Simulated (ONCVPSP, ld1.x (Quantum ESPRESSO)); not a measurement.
# Pseudopotentials across the periodic table

Generated with ld1.x 7.5 (TM, RRKJ, ultrasoft, PAW), atompaw 4.2 or ONCVPSP 4.0.1. The cutoff is in Ry: for ld1.x and atompaw files where the sum of valence levels is converged to 10 mRy in a Bessel basis, for ONCV files where the hardest occupied wave has 1 mHa per electron of residual kinetic energy. The error is the largest all-electron minus pseudo excitation energy over each file’s own four to seven test configurations (ionisations up to +4, promotions, holes and added fractions of an electron), all of which were solved. The labels leave out finer settings (local radius, basis sizes, second energies), which also bear on the numbers. Spin-polarised tests are not counted. The rows are a selection from randomly drawn settings: files with unsolved tests, undetermined cutoffs or missed reference levels are left out.

A true bound ghost makes a file unfit for plane-wave use even where its test errors are small: the radial tests pick states by their node count and pass the ghost by.

```csv
element,potential,cutoff (Ry),largest error (meV),bound ghosts
N,"ONCV, Wu-Cohen, scalar-relativistic, rc 1.00/1.55 (sp), local smoothed, core correction no, reference 2s2 2p3, qcut 5.1/10.9, projectors 1/2",217,+593,none
P,"ONCV, PBE, non-relativistic, rc 1.45/1.75 (sp), local smoothed, core correction yes, reference 3s2 3p3, qcut 5.8/4.8, projectors 2/1",22,+48,none
P,"ultrasoft, PBE, non-relativistic, rc 1.75/2.15/2.05 (spd), local smoothed, core correction yes, reference 3s2 3p3",12,+125,none
K,"ONCV, PBEsol, scalar-relativistic, rc 1.70/1.70/1.65 (spd), local smoothed, core correction yes, reference 3s2 3p6 4s1, qcut 6.5/8.8/6.5, projectors 2/2/1",31,+3.4,none
V,"ONCV, PBE, scalar-relativistic, rc 2.30/2.50/1.10/1.90 (spdf), local smoothed, core correction no, reference 3d3 4s2, qcut 3.3/3.6/7.5/5.4, projectors 2/3/3/3",353,+343,"s, d"
Ru,"ONCV, PBE, fully relativistic, rc 1.95/1.80/1.75 (spd), local smoothed, core correction yes, reference 4s2 4p6 4d7 5s0.5, qcut 7.4/8.6/9.9, projectors 2/2/2",51,+5.7,none
Ru,"ONCV, LDA (Perdew-Wang 92), scalar-relativistic, rc 1.45/1.55/1.80 (spd), local smoothed, core correction yes, reference 4s2 4p6 4d7 5s1, qcut 6.2/8/7.3, projectors 2/2/2",50,-4.0,none
Ra,"ONCV, PBEsol, fully relativistic, rc 3.10/2.90/2.60 (spd), local smoothed, core correction yes, reference 6s2 6p6 7s1, qcut 4.9/3.7/4.4, projectors 2/2/2",15,+6.4,none
```

(1) Fill in the row for Fr: ONCV, PBEsol, non-relativistic, rc 3.50/3.80/3.35 (spd), local smoothed, core correction yes, reference 6s2 6p6 7s1, qcut 3.3/3.6/2.7, projectors 2/3/2.

(2) Fill in the row for Nb: ONCV, PBE, scalar-relativistic, rc 1.60/1.65/2.30 (spd), local smoothed, core correction yes, reference 4s2 4p6 4d2, qcut 7.2/9.2/7.7, projectors 1/2/2.

Results:

(1) cutoff 6 Ry, largest error -26 meV, bound ghosts: none.

(2) cutoff 48 Ry, largest error -257 meV, bound ghosts: none.

Run times: 10 timed runs behind this took 2.3 to 11 s of wall time each (median 4.9 s), on one thread (processor not recorded).
